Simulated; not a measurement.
The numbers below are computed, except where a source is named.
The radon ion Rn76+, configuration [Ne]. Level of theory: scalar-relativistic Kohn-Sham, SCAN, spin-polarised, spherical densities, finite nucleus; meta-GGA in the generalised Kohn-Sham scheme; Fermi nuclear charge, rms radius 5.6915 fm (a radial shooting solver on a logarithmic mesh with Libxc functionals).

Normalised radial functions P(r) = r R(r), r in bohr:

```
   r/bohr * 2p (the largest magnitude, 4.05, reaches the edge; | marks zero)
0.0007715 *
0.0009349 *
 0.001124 |*
 0.001351 |*
 0.001637 |*
 0.001967 |*
 0.002384 | *
 0.002865 | *
 0.003472 |  *
 0.004173 |   *
 0.005016 |     *
 0.006078 |       *
 0.007306 |         *
 0.008852 |            *
  0.01064 |                *
  0.01289 |                     *
   0.0155 |                          *
  0.01863 |                                *
  0.02257 |                                       *
  0.02713 |                                             *
  0.03287 |                                                  *
  0.03951 |                                                      *
  0.04788 |                                                      *
  0.05755 |                                                   *
  0.06917 |                                            *
  0.08382 |                                  *
   0.1007 |                        *
   0.1221 |              *
   0.1467 |       *
   0.1778 |  *
   0.2137 |*
```

2p: eigenvalue -22395 eV, 0 radial nodes, <r> = 0.0569 bohr, 90 % of the charge inside 0.0926 bohr.

Run time: the calculation behind this needed 0.07 s on one thread (processor not recorded).
